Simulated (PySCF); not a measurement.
Ranking problems on computed properties.

All species are isolated and taken at one optimised geometry, non-relativistic unless stated; the electronic structure was computed with PySCF and density fitting.

The conformers computed, where there is a choice (atom-mapped SMILES and torsion angles):
- `[CH3:1][C@H:2]([F:3])/[CH:4]=[CH:5]/[C@@H:6]([CH3:7])[F:8]`: C1–C2–C4–C5 115°, C4–C5–C6–C7 -115°
- `[CH2:1]=[CH:2]/[CH:3]=[C:4](\[CH:5]=[CH2:6])[SiH2:7][Cl:8]`: C1–C2–C3–C4 180°, C3–C4–C5–C6 178°, C3–C4–Si7–Cl8 117°
- `[Cl:1][CH2:2][CH2:3][SiH:4]1[CH:5]=[CH:6][CH:7]=[CH:8]1`: Cl1–C2–C3–Si4 -50°, C2–C3–Si4–C5 -167°
- `[CH3:1][CH2:2][CH2:3]/[CH:4]=[N:5]/[SiH2:6][PH2:7]`: C1–C2–C3–C4 66°, C2–C3–C4–N5 -111°, C4–N5–Si6–P7 -97°, H–P7–Si6–N5 -61°, H–P7–Si6–N5 -154°
- `[CH3:1][O:2][C:3]1=[CH:4][C@@H:5]([F:6])[Si@@H:7]([F:8])[O:9]1`: C1–O2–C3–C4 -178°
- `[CH3:1][O:2][C:3]1=[CH:4][C@@H:5]([F:6])[Si@H:7]([F:8])[O:9]1`: C1–O2–C3–C4 177°
- `[CH3:1][CH:2]([CH3:3])/[CH:4]=[N:5]/[SiH2:6][PH2:7]`: C1–C2–C4–N5 -105°, C4–N5–Si6–P7 -108°, H–P7–Si6–N5 93°, H–P7–Si6–N5 -174°
- `[NH2:1][SiH2:2][C:3]#[C:4][C:5]#[C:6][CH:7]=[O:8]`: H–N1–Si2–C3 71°, H–N1–Si2–C3 -70°
- `[CH3:1]/[CH:2]=[C:3](/[CH3:4])[CH2:5][CH:6]([F:7])[F:8]`: C2–C3–C5–C6 82°, C3–C5–C6–F7 -173°

The conformers of `C=CC1=CC[Si@H](Cl)C1` aren't listed.

Problem. Rank by lowest triplet excitation (Tamm–Dancoff), highest first (TDA wB97X-D/def2-SVPD at GFN2-xTB geometries).
A. `C=C1[SiH2][C@H](Cl)/C1=C\C`
B. `C[C@H](F)/C=C/[C@@H](C)F`
C. `C=C1[SiH2][C@@H](Cl)/C1=C/C`
D. `C1C[Si@@H](CC=1C=C)Cl`

Solution. B (4.61 eV), D (3.36 eV), C (2.92 eV), A (2.75 eV).

Problem. Rank by static isotropic polarisability, highest first (wB97X-D/def2-SVPD at GFN2-xTB geometries).
A. `Cl[C@@H]1/C(C(=C)[SiH2]1)=C\C`
B. `C=C/C=C(\C=C)[SiH2]Cl`
C. `C[C@H](F)/C=C/[C@@H](C)F`
D. `ClCC[SiH]1C=CC=C1`
E. `C=CC1=CC[Si@H](Cl)C1`

Solution. B (124.5 au), A (113.2 au), E (109.4 au), D (104.7 au), C (76.2 au).

Problem. By how much do the two ends of that ranking differ?

Solution. By 48.3 au, between `C=C/C=C(\C=C)[SiH2]Cl` and `C[C@H](F)/C=C/[C@@H](C)F`.

Problem. Rank by electronic spatial extent ⟨r²⟩ about the centre of nuclear charge, lowest first (CAM-B3LYP/def2-SVPD at GFN2-xTB geometries).
A. `C1[C@@H](F)[Si@H](F)OC=1OC`
B. `CC(C)/C=N/[SiH2]P`
C. `COC1=C[C@@H](F)[Si@@H](F)O1`
D. `[SiH2](P)/N=C/CCC`
E. `N[SiH2]C#CC#CC=O`

Solution. C (1418 bohr²), A (1432 bohr²), D (1636 bohr²), B (1869 bohr²), E (2510 bohr²).

Problem. Rank by smallest rotational constant, lowest first (GFN2-xTB).
A. `CCC/C=N/[SiH2]P`
B. `C/C=C(/C)CC(F)F`
C. `CC(C)/C=N/[SiH2]P`
D. `COC1=C[C@@H](F)[Si@@H](F)O1`
E. `N[SiH2]C#CC#CC=O`

Solution. E (0.406 GHz), C (0.611 GHz), A (0.708 GHz), D (0.790 GHz), B (1.038 GHz).

Problem. Rank by lowest singlet excitation, highest first (TDDFT wB97X-D/def2-SVPD at GFN2-xTB geometries).
A. `ClCC[SiH]1C=CC=C1`
B. `C=C1[SiH2][C@H](Cl)/C1=C\C`
C. `C=C1[SiH2][C@@H](Cl)/C1=C/C`
D. `C[C@H](F)/C=C/[C@@H](C)F`
E. `C=CC1=CC[Si@H](Cl)C1`

Solution. D (7.36 eV), E (5.74 eV), C (4.85 eV), B (4.74 eV), A (4.38 eV).

Problem. By how much do the two ends of that ranking differ?

Solution. By 2.98 eV, between `C[C@H](F)/C=C/[C@@H](C)F` and `ClCC[SiH]1C=CC=C1`.

Problem. Rank by HOMO–LUMO gap, lowest first (wB97X-D/def2-SVPD at GFN2-xTB geometries).
A. `ClCC[SiH]1C=CC=C1`
B. `C=CC1=CC[Si@H](Cl)C1`
C. `Cl[SiH2]/C(C=C)=C/C=C`
D. `C=C1[SiH2][C@H](Cl)/C1=C\C`
E. `C=C1[SiH2][C@@H](Cl)/C1=C/C`
F. `[C@H](F)(/C=C/[C@H](C)F)C`

Solution. C (8.17 eV), D (8.48 eV), E (8.62 eV), A (8.73 eV), B (9.34 eV), F (11.23 eV).

Problem. Give the two extremes of that set in kcal/mol.

Solution. `C=C/C=C(\C=C)[SiH2]Cl`: 188 kcal/mol; `C[C@H](F)/C=C/[C@@H](C)F`: 259 kcal/mol.

Cost: 12 timed runs behind this (inputs of 13 to 19 atoms) took 44 s to 2.2 min of wall time each (median 93 s), on one thread of various Arm Neoverse and Intel Xeon processors. Of these: TDDFT CAM-B3LYP/def2-SVPD (5 runs, 13 to 19 atoms), 59 s to 2.2 min each; TDDFT wB97X-D/def2-SVPD (6 runs, 17 to 18 atoms), 89 s to 1.9 min each. Each time covers all that its run computed. The hosts were shared with other jobs, which can slow a run.
